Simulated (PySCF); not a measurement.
**Partial charges of 3-methylbenzaldehyde**

Species: 3-methylbenzaldehyde, C8H8O.
SMILES with atom numbers: `[CH3:1][c:2]1[cH:3][cH:4][cH:5][c:6]([CH:7]=[O:8])[cH:9]1` (hydrogens: H10, H11, H12 on C1; H13 on C3; H14 on C4; H15 on C5; H16 on C7; H17 on C9)

Structure used (GFN2-xTB), in Å, numbered top down from 1:
```
atom  x, y, z in Å
C1    -2.3242   -1.0133   -0.0348
C2    -1.0484   -0.2280   -0.0535
C3    -1.0611    1.1335   -0.3438
C4     0.1129    1.8683   -0.3796
C5     1.3221    1.2529   -0.1239
C6     1.3561   -0.1113    0.1671
C7     2.6365   -0.7713    0.4405
O8     3.7148   -0.2336    0.4422
C9     0.1689   -0.8407    0.1990
H10   -2.2309   -1.8942    0.5956
H11   -3.1472   -0.4028    0.3294
H12   -2.5737   -1.3437   -1.0437
H13   -2.0049    1.6219   -0.5411
H14    0.0784    2.9236   -0.6058
H15    2.2503    1.8034   -0.1413
H16    2.5418   -1.8555    0.6567
H17    0.2016   -1.8974    0.4271
```

Density: PBE0/pcSseg-1 (PySCF); schemes: Mulliken, IAO, Hirshfeld and ESP-fitted. One conformer (not necessarily the lowest) at the GFN2-xTB geometry, without solvent, vibrations or thermal averaging.

Task: Tabulate the Mulliken, IAO, Hirshfeld and ESP-fitted charges.

Result: In e:

```
atom                  environment  Mulliken     IAO  Hirshfeld  ESP-fitted
  C1         benzylic-type carbon    -0.120  -0.427     -0.114      -0.568
  C2  substituted aromatic carbon    -0.351  +0.019     +0.013      +0.451
  C3           aromatic CH carbon    -0.008  -0.142     -0.038      -0.327
  C4           aromatic CH carbon    -0.061  -0.145     -0.043      -0.119
  C5           aromatic CH carbon    +0.050  -0.129     -0.037      -0.183
  C6  substituted aromatic carbon    -0.389  -0.063     -0.022      +0.094
  C7              aldehyde carbon    +0.384  +0.252     +0.117      +0.416
  O8              aldehyde oxygen    -0.359  -0.398     -0.227      -0.454
  C9           aromatic CH carbon    +0.089  -0.147     -0.043      -0.486
 H10              methyl hydrogen    +0.120  +0.150     +0.049      +0.161
 H11              methyl hydrogen    +0.125  +0.152     +0.049      +0.148
 H12              methyl hydrogen    +0.141  +0.158     +0.049      +0.161
 H13            aromatic hydrogen    +0.073  +0.152     +0.053      +0.184
 H14            aromatic hydrogen    +0.097  +0.158     +0.055      +0.156
 H15            aromatic hydrogen    +0.083  +0.171     +0.052      +0.160
 H16              formyl hydrogen    +0.059  +0.093     +0.038      +0.002
 H17            aromatic hydrogen    +0.067  +0.147     +0.049      +0.204
```

Mean size of the charges over all atoms: ESP-fitted 0.251 e, IAO 0.171 e, Mulliken 0.152 e, Hirshfeld 0.062 e. Each set sums to the total charge, 0, to within 0.001 e. The Mulliken scheme gives each basis function's population to the atom it is centred on and halves the overlap population of two atoms between them.

Lowest charge. The schemes don't all agree: Mulliken C6 (-0.389); IAO C1 (-0.427); Hirshfeld O8 (-0.227); ESP-fitted C1 (-0.568).

Highest charge. The schemes don't all agree: Mulliken C7 (+0.384); IAO C7 (+0.252); Hirshfeld C7 (+0.117); ESP-fitted C2 (+0.451).

Task: How many electrons does the Mulliken scheme count on C5?

Result: Z − q = 6 − (+0.050) = 5.950.

Task: How closely do the schemes follow one another over all atoms?

Result: Correlation coefficient and root-mean-square difference: IAO with Hirshfeld 0.95, 0.126 e; IAO with ESP-fitted 0.87, 0.158 e; Hirshfeld with ESP-fitted 0.82, 0.237 e; Mulliken with Hirshfeld 0.68, 0.154 e; Mulliken with IAO 0.63, 0.171 e; Mulliken with ESP-fitted 0.27, 0.309 e.

The PBE0/pcSseg-1 NMR shielding run behind this (17 atoms in its input) took 2.8 min (wall time) on one thread of Intel Xeon at 2.5 GHz, with a peak memory of 0.93 GiB. The host was shared with other jobs.
